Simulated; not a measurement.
A nudged elastic band was laid between two geometries of F2GeH2 + H (6 atoms, charge 0, multiplicity 2).

These are results of UKS B3LYP-D4/def2-SVP, not measurements.

```yaml
movable_images: 5
climbing_image: yes
spring: 5.0 eV/Å²
optimiser: quadratic models (default)
start_path: through a guess of the saddle point
force_threshold: 0.03 eV/Å
iteration_limit: 60
end_points: relaxed
```

Image 0:

```xyz
6
Properties=species:S:1:pos:R:3
Ge 0.001 -0.003 -0.168
F -0.183 0.307 1.532
H 1.496 0.052 -0.499
F -0.771 1.337 -0.955
H -0.791 -1.270 -0.505
H 0.188 -0.317 4.084
```

Image 6:

```xyz
6
Properties=species:S:1:pos:R:3
Ge -0.196 0.340 -0.079
F 0.395 -0.686 2.495
H 1.352 0.251 -0.211
F -0.721 1.251 -1.495
H -0.893 -1.045 -0.212
H 0.003 -0.005 2.990
```

(1) What changes between the two ends?

(2) What energy profile does the band end with?

(3) What is the geometry of the highest image?

(4) What are the harmonic wavenumbers there?

## Answers

(1) Bonds broken: Ge1–F2. Bonds formed: F2–H6. F2GeH2 + H becomes FGeH2 + FH.

(2) It converged. The highest image is number 2 of 0 to 6, 22.2 kcal/mol above the first end and 30.4 kcal/mol above the last; the last end lies 8.2 kcal/mol below the first. A vibrational analysis at the climbing image gives one clearly imaginary mode, 1418i cm⁻¹: a first-order saddle point.

```csv
image,path coordinate (Å),energy (kcal/mol),Ge1–F2 (Å),F2–H6 (Å)
0,0.00,0.0,1.74,2.65
1,0.91,0.1,1.74,2.40
2,1.82,22.2,1.97,1.22
3,2.49,-2.9,2.64,0.93
4,3.15,-6.1,3.05,0.93
5,3.82,-7.5,2.97,0.93
6,4.48,-8.2,2.83,0.93
```

(3) 
```xyz
6
Properties=species:S:1:pos:R:3
Ge 0.060 -0.103 -0.013
F 0.029 -0.050 1.960
H 1.495 0.032 -0.580
F -0.785 1.360 -0.454
H -0.774 -1.278 -0.581
H -0.085 0.145 3.157
```

(4) 1418i, 91, 191, 313, 387, 602, 635, 711, 767, 847, 2036, 2102 cm⁻¹.

Time of the run: 2.7 min on 2 threads of Intel(R) Xeon(R) 6975P-C (Granite Rapids), with other jobs on the host, peak memory 0.24 GiB.
